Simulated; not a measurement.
Born–Oppenheimer molecular dynamics of CO + H5NSi (9 atoms, charge 0, multiplicity 1). It starts from a relaxed structure.

Theory: RKS B3LYP-D4/6-31G.

```json
{
 "ensemble": "NVT, Nosé–Hoover chain",
 "time step": "0.5 fs",
 "steps asked": "166",
 "set temperature": "300 K",
 "thermostat": "time constant 3 fs, chain length 1",
 "seed": "640857"
}
```

First frame:

```xyz
9
Properties=species:S:1:pos:R:3
C -0.034 -0.897 -2.502
O -0.674 -0.054 -2.969
Si 0.317 0.768 0.936
N -0.263 -0.857 0.544
H 1.343 1.127 -0.102
H -0.825 1.748 0.888
H 0.966 0.909 2.293
H -1.110 -1.249 0.925
H 0.281 -1.496 -0.013
```

(1) How far do the bonds stretch over the last three quarters of this one trajectory? (Pairs bonded in most of those frames.)

Answers

(1) 
```
  bond  mean (Å)  spread (Å)  shortest  longest
 C1–O2     1.159       0.017      1.13     1.19
Si3–N4     1.768       0.007      1.76     1.78
Si3–H5     1.518       0.046      1.45     1.59
Si3–H6     1.505       0.007      1.49     1.52
Si3–H7     1.509       0.027      1.47     1.55
 N4–H8     1.008       0.012      0.99     1.03
 N4–H9     1.009       0.009      0.99     1.02
```

Mean temperature of the second half: 298 K. The conserved energy stayed within 0.16 meV per atom of its start (net change 0.11 meV per atom), so the integration is sound. A run of 0.083 ps of so small a system gives no equilibrium averages. Limits of this set-up: no polarisation functions.

The run took 4.4 min on 1 thread of INTEL(R) XEON(R) PLATINUM 8581C CPU @ 2.10GHz (Emerald Rapids), on a shared host, peak memory 0.13 GiB.
